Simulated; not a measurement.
A run on `CSBO` with other settings.

```yaml
crystal:
  periodic: [false, false, false]
  atoms:
    - {symbol: C, position_ang: [-0.423973, 1.222778, -1.128913]}
    - {symbol: S, position_ang: [0.738583, 0.946594, 0.348413]}
    - {symbol: B, position_ang: [0.361766, -0.834533, 0.825780]}
    - {symbol: O, position_ang: [1.071071, -1.393549, 1.926395]}
    - {symbol: H, position_ang: [-1.030077, 0.275950, -1.336804]}
    - {symbol: H, position_ang: [-1.136013, 2.086236, -0.892956]}
    - {symbol: H, position_ang: [0.195572, 1.488602, -2.052891]}
    - {symbol: H, position_ang: [-0.496183, -1.492769, 0.176561]}
    - {symbol: H, position_ang: [0.812177, -2.347818, 2.116565]}
basis:
  gaussian: {orbitals: aug-cc-pVTZ, fitting: {mean_field: def2-universal-jkfit}}
hamiltonian: {xc: {name: r2SCAN0}, dispersion: d3bj}
accuracy: high
output: {forces: true}
```

```sh
$ dft run in.yaml --threads 2 --pin off --events-out ev --progress --plain --max-ram 4352MiB
```

Output, abridged:

```
Warning: the engine holds no damping parameters fitted to this dispersion correction and functional, so the run takes those fitted to r2scan0 beside the three-body term, which d3bj leaves out (hamiltonian.dispersion, under Limitations)
Functional definition: r2SCAN0
  name "r2SCAN0"
  cite "Bursch, Neugebauer, Ehlert & Grimme, J. Chem. Phys. 156, 134105 (2022) doi:10.1063/5.0086040"
  cite "Furness, Kaplan, Ning, Perdew & Sun, J. Phys. Chem. Lett. 11, 8208 (2020) doi:10.1021/acs.jpclett.0c02405"
  cite "Furness, Kaplan, Ning, Perdew & Sun, J. Phys. Chem. Lett. 11, 9248 (2020) doi:10.1021/acs.jpclett.0c03077"
  parent r2scan
  parameter a = 0.25
  parameter k0 = 0.174
  parameter k1 = 0.065
  parameter a1 = 4.9479
  exchange = (1 - a)*r2scan_x(k0 = k0, k1 = k1, a1 = a1) + a*exact_x
  correlation = r2scan_c
445 factors; integrals over basis functions are off by at most 1.0e0 eV
mean field evaluation 1: about -14670.9531 eV, gradient 5.7e1 eV
mean field evaluation 2: about -14664.8529 eV, gradient 8.0e1 eV
mean field evaluation 4: about -14677.2099 eV, gradient 3.5e0 eV
mean field evaluation 8: about -14677.2388 eV, gradient 4.4e-2 eV
mean field evaluation 16: about -14677.2388 eV, gradient 7.7e-6 eV
mean field -14677.23876343 eV, -539.3785759665 hartree, gradient 2.0e-8 eV, S^2 0.000000; 0 other end points of the search recorded, 0 dependent functions left out
the calculation of the forces begins
reference -14677.23876493 eV, -539.3785760216 hartree; 20, 20 occupied and 283, 283 virtual orbitals, 445 factors
Total energy: -14677.28828104 eV, -539.3803957049 hartree
Atom 0 at    -0.423973     1.222778    -1.128913 Å, force    -0.342994    -0.010109    -0.388698 eV/Å
Atom 1 at     0.738583     0.946594     0.348413 Å, force    -1.145619    -1.354654    -0.624065 eV/Å
Atom 2 at     0.361766    -0.834533     0.825780 Å, force     0.542162    -0.367823     0.810774 eV/Å
Atom 3 at     1.071071    -1.393549     1.926395 Å, force    -1.812663    -0.973354    -1.585506 eV/Å
Atom 4 at    -1.030077     0.275950    -1.336804 Å, force     0.994912     1.459976     0.389732 eV/Å
Atom 5 at    -1.136013     2.086236    -0.892956 Å, force     1.177187    -1.373532    -0.272105 eV/Å
Atom 6 at     0.195572     1.488602    -2.052891 Å, force    -0.894799    -0.443618     1.532521 eV/Å
Atom 7 at    -0.496183    -1.492769     0.176561 Å, force     0.970859     0.738617     0.737894 eV/Å
Atom 8 at     0.812177    -2.347818     2.116565 Å, force     0.510954     2.324498    -0.600547 eV/Å
Dipole moment:    -0.331667    -0.294336    -0.230743 e Å
```

Hardware: 2 threads of an Arm Neoverse V2 on a shared host. Wall time 18 s, peak host memory 0.53 GiB.
